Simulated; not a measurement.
Isolated molecules relaxed with PBE0-D4/def2-TZVP; ΔE leaves out vibrations. CCSD(T)/CBS adds triple-zeta CCSD(T) − MP2 to the extrapolated MP2 energy (def2 sets, frozen cores). This one scheme is used for every species. DFT in def2-TZVPP. Each species was taken in one conformer, which may not be the lowest.

`CSB[SiH3]` + H₂O → `CSBO` + SiH₄  (formal hydrolysis of a B–Si bond)

`CSB[SiH3]`:

Cartesian coordinates in Å:
```
C 0.636 2.327 0.024
S 1.010 0.584 -0.292
B -0.425 -0.324 0.114
Si -0.377 -2.318 -0.113
H 0.753 2.887 -0.904
H 1.339 2.712 0.762
H -0.383 2.426 0.393
H -1.394 0.254 0.514
H -1.441 -2.749 -1.065
H 0.931 -2.812 -0.625
H -0.649 -2.987 1.191
```

H₂O:

```xyz
3

O     0.014   -0.215    0.324
H    -0.672    0.402    0.062
H     0.658   -0.188   -0.386
```

`CSBO`:

Z-matrix (Å, degrees):
```
C
S 1 1.810
H 1 1.089 2 110.2
H 1 1.089 2 109.3 3 120.3
H 1 1.089 2 109.3 3 -120.3
B 2 1.792 1 102.3 3 0.2
O 6 1.356 2 117.9 1 180.0
H 6 1.201 2 120.0 1 -0.0
H 7 0.959 6 113.0 2 -180.0
```

SiH₄:

Cartesian coordinates in Å:
```
Si 0.000 0.000 0.000
H -1.272 -0.218 -0.733
H 0.056 -0.907 1.174
H 0.071 1.410 0.460
H 1.145 -0.285 -0.900
```

| level | ΔE (kJ/mol) | difference from CCSD(T)/CBS |
| --- | --- | --- |
| BLYP-D4 | -121.6 | -5.4 |
| r2SCAN-D4 | -121.1 | -4.9 |
| B97M-V | -122.9 | -6.7 |
| PBE0-D4 | -114.1 | 2.1 |
| r2SCANh-D4 | -121.6 | -5.4 |
| BHLYP-D4 | -130.2 | -14.0 |
| revPBE | -112.2 | 4.0 |
| BLYP | -127.7 | -11.5 |
| r2SCAN | -122.0 | -5.8 |
| r2SCANh | -122.7 | -6.5 |
| r2SCAN0 | -123.7 | -7.5 |
| BHLYP | -136.1 | -19.9 |
| MP2/def2-SVP | -151.2 | -35.0 |
| HF/def2-QZVPP | -145.9 | -29.7 |
| MP2/def2-QZVPP | -121.9 | -5.7 |
| SCS-MP2/def2-QZVPP | -126.2 | -10.0 |
| CCSD(T)/CBS | -116.2 | 0 |

Largest T1 diagnostic among the species: 0.015.

Leaving LDA and LC-ωPBE aside and taking each functional with its dispersion term where it has one, the values, not all of them listed here, spread over 23.3 kJ/mol, from CAM-B3LYP-D4 to revPBE-D4. LDA lies −5.0 kJ/mol from PBE without D4. In def2-TZVPP, CCSD(T) changes the Hartree–Fock value by +24.2 kJ/mol (the triples alone add +3.1 kJ/mol) and MP2 changes it by +20.9 kJ/mol.

CCSD(T)/CBS has its own doubt, a few kJ/mol and more with outer-core shells, so smaller differences from it don't rank the levels.

Wall times of runs on species here (3 to 11 atoms): BLYP-D4/def2-TZVPP single point (4 runs), 0.2 to 2.5 s each; revPBE-D4/def2-TZVPP single point (4 runs), 0.2 to 2.5 s each; CAM-B3LYP-D4/def2-TZVPP single point (4 runs), 0.25 to 5.5 s each; LC-wPBE/def2-TZVPP single point (2 runs), 2.3 to 4 s each; MP2/def2-QZVPP single point (2 runs), 16 to 31 s each; PBE0-D4/def2-TZVP vibrational analysis (4 runs), 0.8 s to 3.2 min each. They ran on 2 threads of Arm Neoverse V2 (where recorded). Some hosts were shared with other jobs. The program was a development build.
